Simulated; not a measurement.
Harmonic frequencies (cm⁻¹) at PBE0-D4/def2-TZVP from the program: 83, 106, 143, 166, 201, 303, 491, 510, 532, 665, 727, 742, 819, 828, 892, 1271, 1439, 1444, 1949, 1961, 2210, 3050, 3137, 3148.

(1) Which molecule is it?
A. `C[SiH](Cl)[SbH2]`
B. `O[SiH]1[SiH2][SiH2]1`
C. `C/C=N/C(=O)O`
D. `O[CH](Cl)[GeH3]`

## Answers

(1) A.

Wall times of runs on species here: PBE0-D4/def2-TZVP vibrational analysis (4 runs), 1.9 to 3.5 min each. They ran on 2 to 4 threads of Arm Neoverse V1 or Arm Neoverse V2 (where recorded). Some shared hosts; development build.
